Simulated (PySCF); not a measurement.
PySCF input for C2H6GeO3, SMILES C[C](=O)[GeH]([OH])[OH], PBE/def2-TZVP. The structure is a stationary point at PBE0-D3(BJ)/def2-SVP. The structure was generated by enumeration, and PubChem lists no compound with its InChIKey, so it may never have been made. Other conformers were not sampled.

```python
import numpy as np
from pyscf import gto, scf, dft, lo
from pyscf.data import radii
from pyscf.prop.polarizability import rks as pol

mol = gto.M(
    atom='''
    C     2.20721876   -0.75432135    0.31991239
    C     1.31674806    0.15226176   -0.47441763
    O     1.71305809    0.94581144   -1.29285756
    Ge   -0.65084856    0.06678446   -0.13157621
    O    -1.11037680    1.10211639    1.24275352
    O    -0.95569923   -1.58949907    0.42416069
    H     1.84907643   -1.79270668    0.24118977
    H     3.24956241   -0.66339798   -0.01603761
    H     2.12890715   -0.48279252    1.38624839
    H    -1.47858491    0.46455162   -1.37139018
    H    -1.46956650    1.95450926    0.97515811
    H    -1.77189839   -1.67233926    0.92984853
    ''',
    basis='def2-TZVP',
    charge=0,
    spin=0,
    max_memory=1600,
    verbose=4,
)
mf = dft.RKS(mol, xc='pbe').density_fit(auxbasis='def2-universal-jkfit')
mf.grids.level = 3
mf.conv_tol = 1e-10
mf.max_cycle = 100
mf.kernel()
mf.analyze()

# [left out here: the lines that compute and print the populations, bond orders, multipoles, ESP charges and polarizability]
```

Program output:

```
PySCF version 2.14.0

[INPUT] verbose = 4
[INPUT] num. atoms = 12
[INPUT] num. electrons = 74
[INPUT] charge = 0
[INPUT] spin (= nelec alpha-beta = 2S) = 0
[INPUT] symmetry False subgroup None
[INPUT] Mole.unit = angstrom
[INPUT] Symbol           X                Y                Z      unit          X                Y                Z       unit  Magmom
[INPUT]  1 C      2.207218760000  -0.754321350000   0.319912390000 AA    4.171038953402  -1.425460761412   0.604546800955 Bohr   0.0
[INPUT]  2 C      1.316748060000   0.152261760000  -0.474417630000 AA    2.488293208452   0.287733025644  -0.896519389365 Bohr   0.0
[INPUT]  3 O      1.713058090000   0.945811440000  -1.292857560000 AA    3.237210625571   1.787324587081  -2.443146706473 Bohr   0.0
[INPUT]  4 Ge    -0.650848560000   0.066784460000  -0.131576210000 AA   -1.229925526968   0.126204338777  -0.248643001408 Bohr   0.0
[INPUT]  5 O     -1.110376800000   1.102116390000   1.242753520000 AA   -2.098308047071   2.082698134494   2.348463793139 Bohr   0.0
[INPUT]  6 O     -0.955699230000  -1.589499070000   0.424160690000 AA   -1.806009802158  -3.003717917551   0.801547536907 Bohr   0.0
[INPUT]  7 H      1.849076430000  -1.792706680000   0.241189770000 AA    3.494248036088  -3.387724646878   0.455782609347 Bohr   0.0
[INPUT]  8 H      3.249562410000  -0.663397980000  -0.016037610000 AA    6.140782979582  -1.253640493790  -0.030306690593 Bohr   0.0
[INPUT]  9 H      2.128907150000  -0.482792520000   1.386248390000 AA    4.023051458128  -0.912345637789   2.619629797719 Bohr   0.0
[INPUT] 10 H     -1.478584910000   0.464551620000  -1.371390180000 AA   -2.794120531815   0.877875332523  -2.591551850118 Bohr   0.0
[INPUT] 11 H     -1.469566500000   1.954509260000   0.975158110000 AA   -2.777078206836   3.693487209326   1.842781756048 Bohr   0.0
[INPUT] 12 H     -1.771898390000  -1.672339260000   0.929848530000 AA   -3.348402677658  -3.160263188758   1.757159059029 Bohr   0.0

nuclear repulsion = 480.169109128578
[...]
MO #229 energy= 6.76990147425752   occ= 0
MO #230 energy= 6.80224835026506   occ= 0
MO #231 energy= 6.82108504126545   occ= 0
MO #232 energy= 6.874530953956     occ= 0
MO #233 energy= 6.90271507168855   occ= 0
MO #234 energy= 6.91891759164548   occ= 0
MO #235 energy= 22.0155138639959   occ= 0
MO #236 energy= 22.5201538434135   occ= 0
MO #237 energy= 43.140693672593    occ= 0
MO #238 energy= 43.2427168605124   occ= 0
MO #239 energy= 43.4008915924868   occ= 0
 ** Mulliken pop on meta-lowdin orthogonal AOs  **
 ** Mulliken pop  **
pop of  0 C 1s            1.99985
pop of  0 C 2s            1.04854
pop of  0 C 3s            0.00261
pop of  0 C 4s            0.00185
pop of  0 C 5s            0.00012
pop of  0 C 2px           1.10589
pop of  0 C 2py           1.10483
pop of  0 C 2pz           1.10981
pop of  0 C 3px           0.00302
pop of  0 C 3py           0.00300
pop of  0 C 3pz           0.00302
pop of  0 C 4px           0.00073
pop of  0 C 4py           0.00058
pop of  0 C 4pz           0.00057
pop of  0 C 3dxy          0.00117
pop of  0 C 3dyz          0.00076
pop of  0 C 3dz^2         0.00081
pop of  0 C 3dxz          0.00086
pop of  0 C 3dx2-y2       0.00075
pop of  0 C 4dxy          0.00010
pop of  0 C 4dyz          0.00023
pop of  0 C 4dz^2         0.00024
pop of  0 C 4dxz          0.00011
pop of  0 C 4dx2-y2       0.00043
pop of  0 C 4f-3          0.00022
pop of  0 C 4f-2          0.00008
pop of  0 C 4f-1          0.00039
pop of  0 C 4f+0          0.00069
pop of  0 C 4f+1          0.00009
pop of  0 C 4f+2          0.00014
pop of  0 C 4f+3          0.00076
pop of  1 C 1s            1.99986
pop of  1 C 2s            1.02870
pop of  1 C 3s            0.00720
pop of  1 C 4s            0.00143
pop of  1 C 5s            0.00025
pop of  1 C 2px           1.08602
pop of  1 C 2py           0.82741
pop of  1 C 2pz           0.81789
pop of  1 C 3px           0.00489
pop of  1 C 3py           0.00682
pop of  1 C 3pz           0.00707
pop of  1 C 4px           0.00134
pop of  1 C 4py           0.00091
pop of  1 C 4pz           0.00102
pop of  1 C 3dxy          0.00208
pop of  1 C 3dyz          0.00179
pop of  1 C 3dz^2         0.00246
pop of  1 C 3dxz          0.00226
pop of  1 C 3dx2-y2       0.00293
pop of  1 C 4dxy          0.00042
pop of  1 C 4dyz          0.00029
pop of  1 C 4dz^2         0.00033
pop of  1 C 4dxz          0.00037
pop of  1 C 4dx2-y2       0.00051
pop of  1 C 4f-3          0.00006
pop of  1 C 4f-2          0.00088
pop of  1 C 4f-1          0.00068
pop of  1 C 4f+0          0.00028
pop of  1 C 4f+1          0.00017
pop of  1 C 4f+2          0.00053
pop of  1 C 4f+3          0.00033
pop of  2 O 1s            1.99993
pop of  2 O 2s            1.68477
pop of  2 O 3s            0.00868
pop of  2 O 4s            0.00038
pop of  2 O 5s            0.00006
pop of  2 O 2px           1.78719
pop of  2 O 2py           1.43375
pop of  2 O 2pz           1.41183
pop of  2 O 3px           0.00692
pop of  2 O 3py           0.00210
pop of  2 O 3pz           0.00174
pop of  2 O 4px           0.00028
pop of  2 O 4py           0.00007
pop of  2 O 4pz           0.00008
pop of  2 O 3dxy          0.00199
pop of  2 O 3dyz          0.00545
pop of  2 O 3dz^2         0.00245
pop of  2 O 3dxz          0.00211
pop of  2 O 3dx2-y2       0.00189
pop of  2 O 4dxy          0.00010
pop of  2 O 4dyz          0.00039
pop of  2 O 4dz^2         0.00006
pop of  2 O 4dxz          0.00012
pop of  2 O 4dx2-y2       0.00007
pop of  2 O 4f-3          0.00006
pop of  2 O 4f-2          0.00025
pop of  2 O 4f-1          0.00024
pop of  2 O 4f+0          0.00008
pop of  2 O 4f+1          0.00009
pop of  2 O 4f+2          0.00020
pop of  2 O 4f+3          0.00011
pop of  3 Ge 1s           1.99998
pop of  3 Ge 2s           1.99965
pop of  3 Ge 3s           1.99889
pop of  3 Ge 4s           1.10012
pop of  3 Ge 5s           0.00594
pop of  3 Ge 6s           0.00107
pop of  3 Ge 2px          1.99995
pop of  3 Ge 2py          1.99995
pop of  3 Ge 2pz          1.99995
pop of  3 Ge 3px          1.99978
pop of  3 Ge 3py          1.99976
pop of  3 Ge 3pz          1.99978
pop of  3 Ge 4px          0.75960
pop of  3 Ge 4py          0.47913
pop of  3 Ge 4pz          0.63466
pop of  3 Ge 5px          0.00849
pop of  3 Ge 5py          0.01000
pop of  3 Ge 5pz          0.01251
pop of  3 Ge 6px          0.00018
pop of  3 Ge 6py          0.00015
pop of  3 Ge 6pz          0.00021
pop of  3 Ge 3dxy         1.99903
pop of  3 Ge 3dyz         1.99889
pop of  3 Ge 3dz^2        1.99893
pop of  3 Ge 3dxz         1.99885
pop of  3 Ge 3dx2-y2      1.99884
pop of  3 Ge 4dxy         0.00503
pop of  3 Ge 4dyz         0.00620
pop of  3 Ge 4dz^2        0.00480
pop of  3 Ge 4dxz         0.00427
pop of  3 Ge 4dx2-y2      0.00628
pop of  3 Ge 5dxy         0.00291
pop of  3 Ge 5dyz         0.00211
pop of  3 Ge 5dz^2        0.00198
pop of  3 Ge 5dxz         0.00160
pop of  3 Ge 5dx2-y2      0.00198
pop of  3 Ge 6dxy         0.00094
pop of  3 Ge 6dyz         0.00060
pop of  3 Ge 6dz^2        0.00043
pop of  3 Ge 6dxz         0.00087
pop of  3 Ge 6dx2-y2      0.00049
pop of  3 Ge 4f-3         0.00072
pop of  3 Ge 4f-2         0.00070
pop of  3 Ge 4f-1         0.00094
pop of  3 Ge 4f+0         0.00036
pop of  3 Ge 4f+1         0.00050
pop of  3 Ge 4f+2         0.00094
pop of  3 Ge 4f+3         0.00059
pop of  4 O 1s            1.99993
pop of  4 O 2s            1.67765
pop of  4 O 3s            0.00387
pop of  4 O 4s            0.00089
pop of  4 O 5s            0.00008
pop of  4 O 2px           1.81656
pop of  4 O 2py           1.47634
pop of  4 O 2pz           1.71243
pop of  4 O 3px           0.00631
pop of  4 O 3py           0.00414
pop of  4 O 3pz           0.00407
pop of  4 O 4px           0.00013
pop of  4 O 4py           0.00025
pop of  4 O 4pz           0.00048
pop of  4 O 3dxy          0.00122
pop of  4 O 3dyz          0.00308
pop of  4 O 3dz^2         0.00251
pop of  4 O 3dxz          0.00212
pop of  4 O 3dx2-y2       0.00126
pop of  4 O 4dxy          0.00009
pop of  4 O 4dyz          0.00028
pop of  4 O 4dz^2         0.00025
pop of  4 O 4dxz          0.00020
pop of  4 O 4dx2-y2       0.00010
pop of  4 O 4f-3          0.00016
pop of  4 O 4f-2          0.00014
pop of  4 O 4f-1          0.00010
pop of  4 O 4f+0          0.00003
pop of  4 O 4f+1          0.00003
pop of  4 O 4f+2          0.00013
pop of  4 O 4f+3          0.00031
pop of  5 O 1s            1.99993
pop of  5 O 2s            1.67380
pop of  5 O 3s            0.00392
pop of  5 O 4s            0.00091
pop of  5 O 5s            0.00009
pop of  5 O 2px           1.60311
pop of  5 O 2py           1.66266
pop of  5 O 2pz           1.74835
pop of  5 O 3px           0.00413
pop of  5 O 3py           0.00419
pop of  5 O 3pz           0.00556
pop of  5 O 4px           0.00025
pop of  5 O 4py           0.00058
pop of  5 O 4pz           0.00015
pop of  5 O 3dxy          0.00156
pop of  5 O 3dyz          0.00150
pop of  5 O 3dz^2         0.00113
pop of  5 O 3dxz          0.00259
pop of  5 O 3dx2-y2       0.00316
pop of  5 O 4dxy          0.00017
pop of  5 O 4dyz          0.00020
pop of  5 O 4dz^2         0.00015
pop of  5 O 4dxz          0.00015
pop of  5 O 4dx2-y2       0.00023
pop of  5 O 4f-3          0.00005
pop of  5 O 4f-2          0.00009
pop of  5 O 4f-1          0.00006
pop of  5 O 4f+0          0.00014
pop of  5 O 4f+1          0.00012
pop of  5 O 4f+2          0.00036
pop of  5 O 4f+3          0.00010
pop of  6 H 1s            0.84009
pop of  6 H 2s            0.00454
pop of  6 H 3s            0.00274
pop of  6 H 2px           0.00010
pop of  6 H 2py           0.00061
pop of  6 H 2pz           0.00007
pop of  7 H 1s            0.85656
pop of  7 H 2s            0.00599
pop of  7 H 3s            0.00279
pop of  7 H 2px           0.00054
pop of  7 H 2py           0.00003
pop of  7 H 2pz           0.00009
pop of  8 H 1s            0.84215
pop of  8 H 2s            0.00436
pop of  8 H 3s            0.00261
pop of  8 H 2px           0.00005
pop of  8 H 2py           0.00010
pop of  8 H 2pz           0.00063
pop of  9 H 1s            1.07387
pop of  9 H 2s            0.00521
pop of  9 H 3s            0.00128
pop of  9 H 2px           0.00086
pop of  9 H 2py           0.00032
pop of  9 H 2pz           0.00171
pop of  10 H 1s           0.64003
pop of  10 H 2s           0.00712
pop of  10 H 3s           0.00600
pop of  10 H 2px          0.00175
pop of  10 H 2py          0.00080
pop of  10 H 2pz          0.00153
pop of  11 H 1s           0.64115
pop of  11 H 2s           0.00750
pop of  11 H 3s           0.00600
pop of  11 H 2px          0.00106
pop of  11 H 2py          0.00137
pop of  11 H 2pz          0.00150
 [note: PySCF takes these on meta-Lowdin orbitals]
 ** Mulliken atomic charges  **
charge of    0C =     -0.39223
charge of    1C =      0.19280
charge of    2O =     -0.35341
charge of    3Ge =      0.95048
charge of    4O =     -0.71516
charge of    5O =     -0.71938
charge of    6H =      0.15184
charge of    7H =      0.13400
charge of    8H =      0.15011
charge of    9H =     -0.08324
charge of   10H =      0.34276
charge of   11H =      0.34141
Dipole moment(X, Y, Z, Debye): -1.24215, -0.19034,  0.88026
Mulliken charges [-0.3184  0.0782 -0.214   0.4785 -0.5089 -0.52    0.1489  0.1273  0.1397
 -0.0223  0.3069  0.3042] spin [0. 0. 0. 0. 0. 0. 0. 0. 0. 0. 0. 0.]
lowdin charges [-0.2939 -0.4752  0.1646  0.3439 -0.2217 -0.2145  0.1471  0.1306  0.1498
 -0.0541  0.1614  0.162 ] spin [0. 0. 0. 0. 0. 0. 0. 0. 0. 0. 0. 0.]
meta_lowdin charges [-0.3922  0.1928 -0.3534  0.9505 -0.7152 -0.7194  0.1518  0.134   0.1501
 -0.0832  0.3428  0.3414] spin [0. 0. 0. 0. 0. 0. 0. 0. 0. 0. 0. 0.]
IAO charges [-0.4819  0.162  -0.358   1.0481 -0.7499 -0.7552  0.1806  0.1664  0.179
 -0.113   0.3618  0.3601] spin [0. 0. 0. 0. 0. 0. 0. 0. 0. 0. 0. 0.]
bond order C1-C2: Mayer 0.952, Wiberg (Lowdin) 1.347
bond order C1-O3: Mayer -0.043, Wiberg (Lowdin) 0.195
bond order C2-O3: Mayer 2.090, Wiberg (Lowdin) 2.720
bond order C1-Ge4: Mayer -0.026, Wiberg (Lowdin) 0.137
bond order C2-Ge4: Mayer 0.839, Wiberg (Lowdin) 0.945
bond order O3-Ge4: Mayer 0.073, Wiberg (Lowdin) 0.195
bond order Ge4-O5: Mayer 1.049, Wiberg (Lowdin) 1.501
bond order Ge4-O6: Mayer 1.110, Wiberg (Lowdin) 1.507
bond order C1-H7: Mayer 0.927, Wiberg (Lowdin) 0.870
bond order C1-H8: Mayer 0.948, Wiberg (Lowdin) 0.889
bond order C1-H9: Mayer 0.924, Wiberg (Lowdin) 0.865
bond order C2-H9: Mayer 0.020, Wiberg (Lowdin) 0.101
bond order Ge4-H10: Mayer 0.868, Wiberg (Lowdin) 0.893
bond order O5-H11: Mayer 0.891, Wiberg (Lowdin) 1.051
bond order O6-H12: Mayer 0.886, Wiberg (Lowdin) 1.045
dipole / D [-1.2422 -0.1903  0.8803] traceless quadrupole (Buckingham) / D A [[ 5.6801 -6.1377  3.8867]
 [-6.1377  0.7564  1.4326]
 [ 3.8867  1.4326 -6.4364]]
ESP charges [-0.6444  0.6228 -0.4739  0.4809 -0.6446 -0.6791  0.2032  0.1776  0.1938
 -0.0801  0.399   0.4447]
Isotropic polarizability 65.6485958583
Polarizability anisotropy 15.5970682661
 [note: in bohr^3; this anisotropy uses only the diagonal elements in the input axes. It leaves out the off-diagonal ones (xy -2.57, xz -1.95, yz -6.26), so the rotation-invariant anisotropy is larger]
```

The calculation finished and met its thresholds.

Cost: roughly 3 core-minutes.
